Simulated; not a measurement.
Species: Po IV. Configuration: [Hg] 6p1 (the NIST ground configuration). Calculated with a radial shooting solver on a logarithmic mesh with Libxc functionals: Dirac Kohn-Sham, PBE, spin-unpolarised, spherical densities, finite nucleus; open shells fill j = l - 1/2 first; Fermi nuclear charge, rms radius 5.5628 fm.

Radial electron density D(r) = 4 pi r^2 rho(r):

r (bohr),D(r) (e/bohr)
0.001474,24.49
0.001982,35.93
0.002687,51.62
0.003641,71.10
0.004895,92.02
0.006634,111.6
0.00892,123.2
0.01209,123.1
0.01625,114.4
0.02203,110.5
0.02985,126.6
0.04014,152.4
0.05439,155.3
0.07313,131.8
0.09911,132.1
0.1343,150.6
0.1806,117.4
0.2448,86.87
0.3291,102.5
0.446,77.02
0.6044,37.69
0.8126,27.66
1.101,18.58
1.481,8.751
2.007,3.422
2.698,1.014
3.656,0.1480
4.955,0.007647
6.662,0.0001097

D(r) has 4 maxima, at r = 0.0104, 0.0479, 0.133, 0.340 bohr, and minima at 0.0205, 0.0851, 0.241 bohr, inside which lie 2.03, 11.03, 30.09 electrons.

Timing: the run behind this needed 0.18 s of wall time on one thread (processor not recorded).
